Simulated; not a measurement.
Values are calculated unless marked as measured or tabulated.
Q: The rutherfordium ion Rf9+, configuration [Rn] 5f9. Level of theory: Dirac Kohn-Sham, PBE, spin-unpolarised, spherical densities, finite nucleus; open shells fill j = l - 1/2 first; Fermi nuclear charge, rms radius 5.95 fm (estimated from 0.836 A^(1/3) + 0.57 fm) (a radial shooting solver on a logarithmic mesh with Libxc functionals). Some entries of the table are withheld. Estimate them.

orbital  occ.  eigenvalue (hartree)  <1/r> (bohr^-1)
1s1/2       2             -5779.742            155.8
2s1/2       2             -1138.522            40.68
2p1/2       2             -1105.085            40.87
2p3/2       4             -840.8220            26.31
3s1/2       2             -302.5195            14.53
3p1/2       2             -286.6556            14.48
3p3/2       4             -223.8546            10.61
3d3/2       4             -198.9727            10.51
3d5/2       6             -187.3086            9.847
4s1/2       2             -86.59520            6.225
4p1/2       2             -79.06818              (1)
4p3/2       4             -61.70806              (2)
4d3/2       4             -49.89359            4.634
4d5/2       6             -46.88869            4.399
4f5/2       6             -31.33686            4.172
4f7/2       8             -30.48206            4.083
5s1/2       2             -24.79292            2.855
5p1/2       2             -21.58241            2.748
5p3/2       4             -16.87256            2.243
5d3/2       4                   (3)            2.040
5d5/2       6                   (4)            1.946
6s1/2       2              -7.79990            1.291
6p1/2       2              -6.67467            1.198
5f5/2       6              -5.99858            1.569
5f7/2       3              -5.86277            1.535
6p3/2       4              -5.62399            1.004
6d3/2       0              -4.15073              (5)
6d5/2       0              -4.01894              (6)
7s1/2       0              -3.57995           0.6549

A: 
(1) 4p1/2 <1/r> (bohr^-1): 6.128
(2) 4p3/2 <1/r> (bohr^-1): 4.805
(3) 5d3/2 eigenvalue (hartree): -12.14904
(4) 5d5/2 eigenvalue (hartree): -11.44331
(5) 6d3/2 <1/r> (bohr^-1): 0.8459
(6) 6d5/2 <1/r> (bohr^-1): 0.8160

Run time: the calculation behind this needed 0.21 s (wall time) on one thread (processor not recorded).
